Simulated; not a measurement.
The aim was a calculation of C₄H₁₀B (SMILES CC[B]CC), doublet, geometry from GFN2-xTB with MP2/STO-3G.

The program was given this input:
Input:
```yaml
crystal:
  periodic: [false, false, false]
  atoms:
    - {symbol: C, position_ang: [2.55212028, -0.07843849, -0.01544216]}
    - {symbol: C, position_ang: [1.05655245, -0.00288077, -0.34797966]}
    - {symbol: B, position_ang: [0.04156866, -0.02548473, 0.83927387]}
    - {symbol: C, position_ang: [-1.51732436, 0.02806243, 0.73690154]}
    - {symbol: C, position_ang: [-2.10609985, 0.06146758, -0.68549591]}
    - {symbol: H, position_ang: [2.84591760, 0.75773816, 0.61521392]}
    - {symbol: H, position_ang: [2.77845154, -0.99977036, 0.51670143]}
    - {symbol: H, position_ang: [3.15644481, -0.05098582, -0.92124247]}
    - {symbol: H, position_ang: [0.88251678, 0.91104010, -0.92989826]}
    - {symbol: H, position_ang: [0.81602139, -0.83073037, -1.02679224]}
    - {symbol: H, position_ang: [-1.88561090, 0.90774568, 1.27658887]}
    - {symbol: H, position_ang: [-1.95683364, -0.82525043, 1.26495210]}
    - {symbol: H, position_ang: [-1.81592791, -0.82862133, -1.23934096]}
    - {symbol: H, position_ang: [-1.74642232, 0.93309464, -1.22769903]}
    - {symbol: H, position_ang: [-3.19389164, 0.10389871, -0.65275541]}
basis:
  gaussian:
    orbitals: STO-3G
total_charge: 1
magnetization: {spin_polarized: true, initial_magnetization: 1}
correlation: {method: mp2}
```

Output, abridged:

```
Error: a molecule whose nuclei and cores have a total charge of 39 cannot have a net charge of 1 together with 1 unpaired electrons
```

Problem. Diagnose this run.

Solution. The charge was typed as 1. The program stops before any SCF cycle: `Error: a molecule whose nuclei and cores have a total charge of 39 cannot have a net charge of 1 together with 1 unpaired electrons`. Mend: total_charge 0.
```diff
     orbitals: STO-3G
-total_charge: 1
 magnetization: {spin_polarized: true, initial_magnetization: 1}
```
The mended run converges to -179.98543 Eh.
